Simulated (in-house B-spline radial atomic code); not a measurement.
Radial electron density of No, [Rn] 5f14 7s2. Computed with a radial B-spline atomic code at the basis-set limit: scalar-relativistic (X2C) BLYP, spin-polarised, spherical fractional occupations, Fermi nucleus of rms radius 5.89892 fm.

One-electron X2C: radii and densities carry no picture-change correction, so inner-shell <1/r> comes out high (for 1s by about 2 % at Z = 33, 5 % at 54, 10 % at 75, 30 % at 118) and <r> low.

Columns: r (bohr), 4πr²n(r) (electrons per bohr), bar.

```
0.000196    12.54 ###
0.000248    16.47 ###
0.000315    21.45 #####
0.000399    27.56 ######
0.000505    35.07 #######
 0.00064     44.3 #########
0.000811    55.42 ############
 0.00103    68.73 ###############
  0.0013    83.71 ##################
 0.00165    100.8 #####################
 0.00209    118.9 #########################
 0.00265      137 #############################
 0.00335    152.9 ################################
 0.00425    164.6 ###################################
 0.00538    169.5 ####################################
 0.00681    165.9 ###################################
 0.00863    154.6 #################################
  0.0109    140.5 ##############################
  0.0139    131.8 ############################
  0.0176    138.6 #############################
  0.0222    162.7 ##################################
  0.0282    193.8 #########################################
  0.0357    207.7 ############################################
  0.0452    191.6 #########################################
  0.0573    165.6 ###################################
  0.0726    168.4 ####################################
  0.0919    196.9 ##########################################
   0.116    195.5 #########################################
   0.148    149.5 ################################
   0.187    132.3 ############################
   0.237    151.9 ################################
     0.3    131.5 ############################
    0.38    77.22 ################
   0.482    55.48 ############
    0.61    54.85 ############
   0.773    42.96 #########
   0.979    28.04 ######
    1.24    17.82 ####
    1.57     10.1 ##
    1.99    4.638 #
    2.52    1.955 
     3.2   0.9823 
    4.05   0.5666 
    5.13   0.2694 
     6.5  0.08725 
    8.23  0.01741 
    10.4 0.001993 
    13.2 0.0001086
```

On this grid the curve has 4 maxima, near 0.00538, 0.0357, 0.0919, 0.237 bohr.

The 5f down radial function P(r) = rR(r), positive near the nucleus:

```json
{"r (bohr)": "0.0176", "P": "0.002017"}
{"r (bohr)": "0.0282", "P": "0.009609"}
{"r (bohr)": "0.0452", "P": "0.04049"}
{"r (bohr)": "0.0726", "P": "0.1409"}
{"r (bohr)": "0.116", "P": "0.3575"}
{"r (bohr)": "0.187", "P": "0.5614"}
{"r (bohr)": "0.3", "P": "0.2797"}
{"r (bohr)": "0.482", "P": "-0.5713"}
{"r (bohr)": "0.773", "P": "-1.054"}
{"r (bohr)": "1.24", "P": "-0.7687"}
{"r (bohr)": "1.99", "P": "-0.3398"}
{"r (bohr)": "3.2", "P": "-0.1045"}
{"r (bohr)": "5.13", "P": "-0.02175"}
{"r (bohr)": "8.23", "P": "-0.002325"}
```

Time and hardware: the run behind this took 0.65 s of wall time on one thread (processor not recorded).
